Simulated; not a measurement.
The lawrencium ion Lr33+, configuration [Xe] 4f14 5d2. All-electron calculation, scalar-relativistic Kohn-Sham, PBE, spin-unpolarised, spherical densities, point nucleus. Program: a radial shooting solver on a logarithmic mesh with Libxc functionals.

Unscreened Slater integrals over Kohn-Sham orbitals (eV).

integral    value
F0(5d,5d)  40.437
F2(5d,5d)  21.384
F4(5d,5d)  14.840
F0(5d,5p)  41.839
F2(5d,5p)  22.117
G1(5d,5p)  27.920
G3(5d,5p)  17.840
F0(5d,5s)  43.554
G2(5d,5s)  20.033
F0(5d,4f)  50.270
F2(5d,4f)  15.540
F4(5d,4f)  7.9537
G1(5d,4f)  4.3953
G3(5d,4f)  4.7901
G5(5d,4f)  4.0859
F0(5p,5p)  43.482
F2(5p,5p)  23.365
F0(5p,5s)  45.505
G1(5p,5s)  29.578
F0(5p,4f)  53.104
F2(5p,4f)  17.539
G2(5p,4f)  5.1764
G4(5p,4f)  4.9224
F0(5s,5s)  48.029
F0(5s,4f)  57.464
G3(5s,4f)  6.7024
F0(4f,4f)  87.101
F2(4f,4f)  45.793
F4(4f,4f)  29.791
F6(4f,4f)  21.766

Derived for the open shells (J is the average intra-shell exchange parameter used in DFT+U). 5d: Racah B = F2/49 - 5 F4/441 = 0.2682 eV, C = 35 F4/441 = 1.178 eV, C/B = 4.39, F4/F2 = 0.694, J = (F2 + F4)/14 = 2.587 eV.

Run time: the run behind this took 0.15 s (wall time) on one thread (processor not recorded).
